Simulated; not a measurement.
Frontier orbitals of C₂H₇ClOSi, SMILES `OCC[SiH2]Cl`.

The species carries charge 0 and has multiplicity 1. The geometry is a stationary point of PBE0-D4/def2-TZVP. It is one conformer, not always the lowest. Basis def2-TZVPP, the Gaussian-basis code of the program.

| functional | HOMO (eV) | LUMO (eV) |
| --- | --- | --- |
| r2SCAN | -6.71 | -0.18 |

**Question.** Give HOMO and LUMO (eV) with LDA (SPW92), PBE, revPBE, BLYP, B97M-V, PBE0, B3LYP, r2SCANh, r2SCAN0, HSE06 (plane-wave form), BHLYP, CAM-B3LYP, LC-ωPBE, ωB97X-V, ωB97M-V, HF. (Estimate.)

**Answer.** The program gave:
```
             functional    HOMO   LUMO
            LDA (SPW92)   -6.51  -0.89
                    PBE   -6.35  -0.60
                 revPBE   -6.29  -0.48
                   BLYP   -6.26  -0.47
                 B97M-V   -6.88  -0.32
                   PBE0   -7.98   0.28
                  B3LYP   -7.73   0.06
                r2SCANh   -7.31   0.12
                r2SCAN0   -8.22   0.55
HSE06 (plane-wave form)   -7.57  -0.09
                  BHLYP   -9.50   1.17
              CAM-B3LYP   -9.43   1.28
                LC-ωPBE  -10.77   2.48
                ωB97X-V  -10.44   2.34
                ωB97M-V  -10.35   2.02
                     HF  -11.73   3.33
```

B3LYP here is the variant with VWN-RPA as its local correlation; programs differ in this. LC-ωPBE has ω = 0.4 bohr⁻¹. Positive LUMOs are unbound and depend on the basis.

Wall-clock times of runs on this molecule (12 atoms): PBE0-D4/def2-TZVPP single point, 3.6 s; LC-wPBE/def2-TZVPP single point, 4.3 s; wB97X-V/def2-TZVPP single point, 9 s; B97M-V/def2-TZVPP single point, 15 s; PBE0-D4/def2-TZVP relaxation, 22 s; PBE0-D4/def2-TZVP vibrational analysis, 3.6 min. They ran on 4 threads of Arm Neoverse V1 (where recorded). Some hosts were shared, and the program was a development build.
